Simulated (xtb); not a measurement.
xtb input (GFN1-xTB):

```bash
xtb mol.xyz --gfn 1 --sp --chrg 1 --uhf 1
```
mol.xyz:
```
2

Al    -0.00000000    -0.00000000    -1.15422869
Cl     0.00000000     0.00000000     0.88264547
```

End of the output:

```
         :::::::::::::::::::::::::::::::::::::::::::::::::::::
         ::                     SUMMARY                     ::
         :::::::::::::::::::::::::::::::::::::::::::::::::::::
         :: total energy              -5.076063826826 Eh    ::
         :: gradient norm              0.012862303847 Eh/a0 ::
         :: HOMO-LUMO gap              7.395719274203 eV    ::
         ::.................................................::
         :: SCC energy                -5.088519797049 Eh    ::
         :: -> electrostatic           0.128895479049 Eh    ::
         :: repulsion energy           0.012900222143 Eh    ::
         :: dispersion energy         -0.000444251920 Eh    ::
         :: halogen bond corr.         0.000000000000 Eh    ::
         :: add. restraining           0.000000000000 Eh    ::
         :: total charge               1.000000000004 e     ::
         :::::::::::::::::::::::::::::::::::::::::::::::::::::

           -------------------------------------------------
          |                Property Printout                |
           -------------------------------------------------

    * Orbital Energies and Occupations

         #    Occupation            Energy/Eh            Energy/eV
      -------------------------------------------------------------
         1        2.0000           -1.1960930             -32.5473
         2        2.0000           -0.7757331             -21.1088
         3        2.0000           -0.7198818             -19.5890
         4        2.0000           -0.7198818             -19.5890
         5        1.0000           -0.6702022             -18.2371 (HOMO)
         6                         -0.3984145             -10.8414 (LUMO)
         7                         -0.3984145             -10.8414
         8                         -0.3455595              -9.4032
         9                         -0.3455595              -9.4032
        10                         -0.3289803              -8.9520
        11                         -0.3146140              -8.5611
        12                         -0.3146140              -8.5611
        13                         -0.3145060              -8.5581
        14                         -0.3145060              -8.5581
        15                         -0.2799061              -7.6166
        16                         -0.2135579              -5.8112
       ...                                ...                  ...
        18                          0.2448001               6.6613
      -------------------------------------------------------------
                  HL-Gap            0.2717877 Eh            7.3957 eV
             Fermi-level           -0.6145168 Eh          -16.7219 eV

  Mulliken/CM5 charges         n(s)   n(p)   n(d)
Note: The following floating-point exceptions are signalling: IEEE_UNDERFLOW_FLAG IEEE_DENORMAL
normal termination of xtb
     1Al    0.71614  0.66952   1.572  0.449  0.262
     2Cl    0.28386  0.33048   1.863  4.855 -0.002

Wiberg/Mayer (AO) data.
largest (>0.10) Wiberg bond orders for each atom

 ---------------------------------------------------------------------------
     #   Z sym  total        # sym  WBO       # sym  WBO       # sym  WBO
 ---------------------------------------------------------------------------
     1  13 Al   1.654 --     2 Cl   1.654
     2  17 Cl   1.654 --     1 Al   1.654
 ---------------------------------------------------------------------------

Topologies differ in total number of bonds
Writing topology from bond orders to xtbtopo.mol

 dipole moment from electron density (au)
     X       Y       Z
  -0.0000   0.0000  -2.1733  total (Debye):    5.524

           -------------------------------------------------
          | TOTAL ENERGY               -5.076063826826 Eh   |
          | GRADIENT NORM               0.012862303847 Eh/α |
          | HOMO-LUMO GAP               7.395719274203 eV   |
           -------------------------------------------------

------------------------------------------------------------------------
------------------------------------------------------------------------
 total:
 SCF:
```
